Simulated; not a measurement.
Someone meant to run the program with MP2/pcseg-1 on H4Al (SMILES [AlH4-]), charge -1, singlet, geometry from GFN2-xTB (such geometries of metal compounds can be far from the true shape) (a gas-phase anion, which may not be bound at this level).

The program was given this input:
Input:
```yaml
crystal:
  periodic: [false, false, false]
  atoms:
    - {symbol: Al, position_ang: [0.00000000, 0.00000000, 0.00000000]}
    - {symbol: H, position_ang: [1.18926445, -0.20785140, 1.09178746]}
    - {symbol: H, position_ang: [-1.18488180, 0.90443151, 0.65391954]}
    - {symbol: H, position_ang: [-0.59986665, -1.45031671, -0.43161723]}
    - {symbol: H, position_ang: [0.59548400, 0.75373660, -1.31408978]}
basis:
  gaussian:
    orbitals: pcseg-1.json
total_charge: -1
magnetization: {spin_polarized: true, initial_magnetization: 2}
correlation: {method: mp2}
```
The basis file holds pcseg-1 in the JSON format of the Basis Set Exchange.

The log (banner, timings and long lists left out):

```
Functional definition: HF
377 factors; integrals over basis functions are off by at most 9.1e-4 eV
mean field evaluation 1: about -6636.8957 eV, gradient 1.0e1 eV
mean field evaluation 2: about -6636.9940 eV, gradient 1.0e1 eV
mean field evaluation 4: about -6638.2883 eV, gradient 1.2e0 eV
mean field evaluation 8: about -6638.3255 eV, gradient 1.9e-4 eV
mean field evaluation 16: about -6638.3255 eV, gradient 1.4e-4 eV
mean field evaluation 32: about -6638.3360 eV, gradient 2.7e-1 eV
mean field evaluation 64: about -6638.6501 eV, gradient 2.8e-6 eV
mean field evaluation 96: about -6638.4989 eV, gradient 2.3e-2 eV
mean field evaluation 128: about -6638.4989 eV, gradient 2.5e-6 eV
mean field evaluation 160: about -6638.4989 eV, gradient 1.7e-3 eV
mean field evaluation 192: about -6638.4493 eV, gradient 1.0e-2 eV
mean field evaluation 224: about -6638.4947 eV, gradient 5.5e-1 eV
mean field evaluation 256: about -6638.6475 eV, gradient 1.1e-1 eV
mean field evaluation 288: about -6638.6501 eV, gradient 6.4e-3 eV
mean field evaluation 320: about -6638.6420 eV, gradient 1.2e-1 eV
mean field evaluation 352: about -6638.4493 eV, gradient 1.1e-2 eV
mean field evaluation 384: about -6638.6500 eV, gradient 8.3e-3 eV
a density is far from that of the atoms, so the factors are made again for it
393 factors; integrals over basis functions are off by at most 9.5e-4 eV
mean field evaluation 416: about -6638.1598 eV, gradient 2.9e0 eV
mean field evaluation 448: about -6638.4865 eV, gradient 1.9e0 eV
mean field evaluation 480: about -6638.6441 eV, gradient 2.4e-1 eV
mean field evaluation 512: about -6638.3256 eV, gradient 1.3e-6 eV
mean field evaluation 544: about -6638.4489 eV, gradient 1.6e-2 eV
mean field evaluation 576: about -6638.1037 eV, gradient 3.1e0 eV
mean field evaluation 608: about -6638.5444 eV, gradient 5.8e-1 eV
mean field evaluation 640: about -6638.4934 eV, gradient 5.6e-1 eV
mean field evaluation 672: about -6638.6204 eV, gradient 3.3e-1 eV
mean field evaluation 704: about -6638.6197 eV, gradient 2.9e-1 eV
mean field evaluation 736: about -6638.3542 eV, gradient 1.5e0 eV
mean field evaluation 768: about -6638.6466 eV, gradient 4.7e-2 eV
mean field evaluation 800: about -6638.6501 eV, gradient 5.2e-5 eV
mean field evaluation 832: about -6638.4837 eV, gradient 5.6e-2 eV
mean field evaluation 864: about -6638.4989 eV, gradient 4.0e-2 eV
mean field -6638.65011443 eV, -243.9658918666 hartree, gradient 5.4e-6 eV, S^2 2.004053; 28 other end points of the search recorded, 0 dependent functions left out
5 core orbitals not correlated
reference -6638.65011443 eV, -243.9658918666 hartree; 5, 3 occupied and 28, 30 virtual orbitals, 393 factors
second order -2.18618091 eV of doubles, -0.00000000 eV of singles
Total energy: -6640.83629534 eV, -244.0462325331 hartree
```

### Question
Find the mistake and give the fix.

### Answer
2 unpaired electrons were typed, another state of the same parity. The run ends without an error, but with the wrong result: -244.04623 Eh against -244.30540 Eh for the correct input (162.6 kcal/mol). Signs: <S^2> 2.00 in place of 0.00. Mend: 0.
```diff
 total_charge: -1
-magnetization: {spin_polarized: true, initial_magnetization: 2}
+magnetization: {spin_polarized: false}
 correlation: {method: mp2}
```
